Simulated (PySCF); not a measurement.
## Spinor energies of Ra⁵⁷⁺ (radium, charge +57)

Start: [Ar] 3d10 4s2 4p1; 4p1/2 filled at m_j = +1/2. Calculated with PySCF 2.14 in an uncontracted even-tempered set (16 s from 9.6 bohr⁻², ratio 2.8; 14 p from 12 bohr⁻², ratio 2.8; 8 d from 22 bohr⁻², ratio 2.8; 4 f from 51 bohr⁻², ratio 3): generalised Hartree-Fock with the X2C-1e Hamiltonian and a Gaussian nucleus; one run each with spin-orbit coupling (SO) switched off, then screened by Boettger's factors.

```
spinor shell  electrons  ε, spin-free (eV)  ε, screened SO (eV)  weight of nominal j (screened SO)  rms radius, screened SO (bohr)
       1s1/2          2          -107915.2            -107852.5                              1.000                          0.0163
       2s1/2          2           -22691.3             -22670.0                              1.000                          0.0659
       2p1/2          2           -19681.3             -21940.9                              1.000                          0.0554
       2p3/2          4           -19681.3             -18846.3                              1.000                          0.0644
       3s1/2          2            -8010.6              -8002.4                              1.000                           0.166
       3p1/2          2            -7143.8              -7684.5                              1.000                           0.158
       3p3/2          4            -7143.8              -6936.2                              1.000                           0.174
       3d3/2          4            -6359.3              -6448.9                              1.000                           0.151
       4s1/2          2            -3867.4              -3864.9                              1.000                           0.344
       4p1/2          1            -3572.6              -3750.8                              1.000                           0.333
```

Problem. Where does 3d5/2 lie, and what is the 3d spin-orbit splitting (screened SO)?

Solution. At -6292.3 eV, 156.52 eV above 3d3/2.

```json
{"quantity": "E (hartree)", "spin-free": "-22315.63247", "screened SO": "-22381.14523"}
{"quantity": "M_J", "spin-free": "1/2", "screened SO": "1/2"}
{"quantity": "⟨J²⟩", "spin-free": "1.125", "screened SO": "0.751"}
{"quantity": "⟨L²⟩", "spin-free": "2.002", "screened SO": "2.115"}
{"quantity": "⟨S²⟩", "spin-free": "0.751", "screened SO": "0.864"}
```

Each row is a mean over spinors that exchange with the open shell spreads, by up to 9.322 eV (3p1/2).

Breit and QED terms are absent; they matter most for the inner s and p1/2 levels.

Densities and radii are taken from the X2C orbitals without a picture-change correction, which distorts them close to the nucleus.

Without spin-orbit coupling the j labels of p, d and f shells carry no meaning; the spin-free column gives the mean over the occupied spinors of each nl shell, and its ⟨J²⟩ belongs to a mixture of degenerate components.
